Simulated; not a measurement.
Cm I, 96 electrons, occupied as [Rn] 5f7 6d1 7s2. Method: scalar-relativistic Kohn-Sham, PBEsol, spin-polarised, spherical densities, point nucleus; open shells are filled with parallel spins first (spin-orbit coupling, left out, can overturn this in heavy ions); hard spherical wall at 20 bohr; computed with a radial shooting solver on a logarithmic mesh with Libxc functionals.

Unscreened Slater integrals over Kohn-Sham orbitals (hartree). They are taken over the spin-up orbitals.

| integral | value |
|---|---|
| F0(6d,6d) | 0.30028 |
| F2(6d,6d) | 0.15077 |
| F4(6d,6d) | 0.097585 |
| F0(6d,7s) | 0.26245 |
| G2(6d,7s) | 0.10644 |
| F0(6d,5f) | 0.38698 |
| F2(6d,5f) | 0.11405 |
| F4(6d,5f) | 0.058527 |
| G1(6d,5f) | 0.064379 |
| G3(6d,5f) | 0.047144 |
| G5(6d,5f) | 0.035200 |
| F0(6d,6p) | 0.37079 |
| F2(6d,6p) | 0.15906 |
| G1(6d,6p) | 0.16379 |
| G3(6d,6p) | 0.10159 |
| F0(7s,7s) | 0.24148 |
| F0(7s,5f) | 0.30706 |
| G3(7s,5f) | 0.016809 |
| F0(7s,6p) | 0.29844 |
| G1(7s,6p) | 0.028328 |
| F0(5f,5f) | 0.75171 |
| F2(5f,5f) | 0.37058 |
| F4(5f,5f) | 0.24091 |
| F6(5f,5f) | 0.17648 |
| F0(5f,6p) | 0.60513 |
| F2(5f,6p) | 0.26918 |
| G2(5f,6p) | 0.18024 |
| G4(5f,6p) | 0.13236 |
| F0(6p,6p) | 0.53875 |
| F2(6p,6p) | 0.29367 |

Derived for the open shells (J is the average intra-shell exchange parameter used in DFT+U). 5f: F4/F2 = 0.650, F6/F2 = 0.476, J = (286 F2 + 195 F4 + 250 F6)/6435 = 0.03063 hartree. 6d: Racah B = F2/49 - 5 F4/441 = 0.001970 hartree, C = 35 F4/441 = 0.007745 hartree, C/B = 3.93, F4/F2 = 0.647, J = (F2 + F4)/14 = 0.01774 hartree.

Time and hardware: the calculation behind this took 0.4 s of wall time on one thread (processor not recorded).
